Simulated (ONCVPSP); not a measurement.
LDA (Perdew-Zunger) ONCV dataset for actinium (Ac), scalar-relativistic all-electron reference.

```
Element                 : Ac (Z = 89)
Generator               : ONCVPSP 4.0.1
Type                    : optimised norm-conserving Vanderbilt (ONCV)
Functional              : LDA (Perdew-Zunger)
Relativity              : scalar-relativistic
Frozen core             : [Xe] 4f14 5d10
Valence charge          : 11
Reference configuration : 6s2 6p6 6d1 7s1.5 7p0.5
Partial waves           : 6s+7s: rc 2.35 bohr, ncon 4, nbas 7, qcut 4.2 1/bohr, 2 projectors; 6p+7p: rc 3.50 bohr, ncon 4, nbas 8, qcut 3.4 1/bohr, 2 projectors; 6d: rc 4.00 bohr, ncon 3, nbas 8, qcut 3.6 1/bohr, 2 projectors, debl 0.5 Ha; f scattering state at 0.09 Ha: rc 4.10 bohr, ncon 3, nbas 8, qcut 2.7 1/bohr, 2 projectors, debl 2.5 Ha
Local potential         : polynomial inside 1.60 bohr (lpopt 5, dvloc0 0 Ha)
Core correction         : Teter function, fcfact 4.75, rcfact 1.35
```

In the f channel the program set the typed energies aside and used -0.027, 2.473 Ha.

All-electron outer shells of the reference configuration (LDA (Perdew-Zunger), scalar-relativistic, ld1.x):

```json
{"shell": "5d", "level (eV)": "-80.85", "outermost node (bohr)": "0.45", "outermost maximum (bohr)": "0.86"}
{"shell": "6s", "level (eV)": "-41.49", "outermost node (bohr)": "0.83", "outermost maximum (bohr)": "1.45"}
{"shell": "6p", "level (eV)": "-20.90", "outermost node (bohr)": "0.95", "outermost maximum (bohr)": "1.75"}
{"shell": "7s", "level (eV)": "-4.50", "outermost node (bohr)": "1.90", "outermost maximum (bohr)": "3.67"}
{"shell": "6d", "level (eV)": "-2.87", "outermost node (bohr)": "1.17", "outermost maximum (bohr)": "2.65"}
{"shell": "7p", "level (eV)": "-1.58", "outermost node (bohr)": "2.39", "outermost maximum (bohr)": "5.20"}
```

(1) Estimate the cutoffs (Ha) at which the residual kinetic energy of the hardest occupied pseudo-wave falls to 1 and 0.1 mHa per electron.

(2) Does the potential have ghost states?

Answers

(1) 7.8 Ha and 17 Ha.

(2) Ghosts flagged at negative energy: s at -2.53 eV; GHOST(+) flagged for p at 37.3 eV, f at 66.5 eV. A true bound ghost makes a file unfit for plane-wave use.

Its largest configuration-test error is -1.7 meV (6s2 6p6 6d1 7s1 7p0). 2 of 4 tests not solved or not reliable.

Run time: the ONCVPSP run behind this took 4.9 s on one thread (processor not recorded).
